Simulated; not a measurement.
Basis sets compared for trans-NiBr2(en)2 (C4H16Br2N4Ni). Charge 0, multiplicity 3. Geometry r2SCAN-D4/def2-SVP. The program on 2 threads of AMD EPYC 7R13 on a shared host and a share (18 GiB) of an NVIDIA H100 80GB HBM3; times are rough, and most runs start from earlier orbitals.

```xyz
27

Br   -0.533    1.152    2.229
Br    0.533   -1.152   -2.229
C     2.655   -0.920    0.708
C     2.735    0.599    0.748
C    -2.509    0.606   -1.317
C    -2.880   -0.285   -0.140
N     1.279   -1.331    1.015
N     1.754    1.151   -0.194
N    -1.286    1.347   -0.984
N    -1.747   -1.167    0.164
Ni    0.000    0.000    0.000
H     1.068   -1.211    2.011
H     1.130   -2.307    0.756
H     3.402   -1.356    1.397
H     2.876   -1.276   -0.312
H     2.454    0.959    1.752
H     3.770    0.928    0.539
H     2.058    1.027   -1.164
H     1.602    2.144   -0.014
H    -1.475    2.092   -0.307
H    -0.874    1.754   -1.824
H    -3.359    1.264   -1.575
H    -2.277   -0.019   -2.196
H    -3.053    0.336    0.755
H    -3.812   -0.837   -0.364
H    -1.651   -1.906   -0.538
H    -1.860   -1.592    1.085
```

Single mean-field runs in def2-TZVP are fitted with def2-universal-jkfit.

Binding counts from free atoms (Br doublet, C triplet, N quartet, Ni triplet, H doublet) in the same basis, without a counterpoise term.

```json
{"level": "PBE-D4/def2-SVP", "functions": "287", "energy (Eh)": "-7035.3272", "HOMO (eV)": "-3.68", "LUMO (eV)": "-1.96", "binding per atom (eV)": "3.90", "wall time": "3.4 s"}
{"level": "PBE0-D4/def2-SVP", "functions": "287", "energy (Eh)": "-7035.5720", "HOMO (eV)": "-5.55", "LUMO (eV)": "-0.18", "binding per atom (eV)": "3.83", "wall time": "3.9 s"}
```

Problem. Estimate the rows for PBE-D4/def2-TZVP (with forces), PBE0-D4/def2-TZVP.

Solution. 
| level | functions | energy (Eh) | HOMO (eV) | LUMO (eV) | binding per atom (eV) | wall time |
| --- | --- | --- | --- | --- | --- | --- |
| PBE-D4/def2-TZVP (with forces) | 485 | -7036.5908 | -4.12 | -2.53 | 3.83 | 5.5 s |
| PBE0-D4/def2-TZVP | 485 | -7036.8149 | -5.86 | -0.70 | 3.77 | 6 s |
